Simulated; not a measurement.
Reaction (atomization): `CC(=N)C[SiH3]` → 3 C• + 9 H• + N• + Si•

Isolated molecules relaxed with PBE0-D4/def2-TZVP; ΔE leaves out vibrations. CCSD(T)/CBS is the MP2 limit (def2-TZVPP, def2-QZVPP) plus CCSD(T) − MP2 in def2-TZVPP, frozen cores. This one scheme is used for every species, atoms too. DFT in def2-TZVPP. B3LYP here is the variant with VWN-RPA as its local correlation; programs differ in this. No spin–orbit coupling; open shells (•) take unrestricted orbitals. Spin–orbit coupling would lower the free atoms: a little for C, Si. Each species was taken in one conformer, which may not be the lowest.

CCSD(T)/CBS gives +5222.2 kJ/mol.

(1) Another level gave +5196.2 kJ/mol. Which?
A. r2SCAN-D4/def2-TZVPP
B. B3LYP-D4/def2-TZVPP
C. B3LYP/def2-TZVPP
D. PBE-D4/def2-TZVPP

Largest T1 diagnostic among the species: 0.012.

## Answers

(1) C. B3LYP 5196.2, B3LYP-D4 5242.0, r2SCAN-D4 5225.9, PBE-D4 5315.8 kJ/mol.

From PBE to PBE0 (25 % exact exchange), in def2-TZVPP and without D4, ΔE moves by −70.7 kJ/mol: exact exchange takes away binding that semilocal exchange gives to molecules. The D4 term adds +45.9 kJ/mol with B3LYP and +24.3 kJ/mol with PBE0; it sums over pairs of atoms, weighted by their polarisabilities, and B3LYP, whose exchange is more repulsive, gets the larger term. In def2-TZVPP, CCSD(T) changes the Hartree–Fock value by +1254.5 kJ/mol (the triples alone add +70.0 kJ/mol) and MP2 changes it by +1294.4 kJ/mol; breaking electron pairs costs correlation energy, which Hartree–Fock lacks.

For atomizations the MP2-based limit and the directly extrapolated one differ by several kJ/mol either way, and by 10 to 25 for some Ge, Se and Sn compounds, so smaller differences from it don't rank the levels.

Wall-clock times of runs on species here (14 atoms): PBE-D4/def2-TZVPP single point, 3.8 s; PBE0-D4/def2-TZVPP single point, 5.5 s; r2SCAN-D4/def2-TZVPP single point, 7.5 s; PBE0-D4/def2-TZVP relaxation, 47 s; MP2/def2-QZVPP single point, 54 s; CCSD(T)/def2-TZVPP single point, 5.3 min. They ran on 4 threads of Arm Neoverse V1. The hosts were shared with other jobs. The program was a development build.
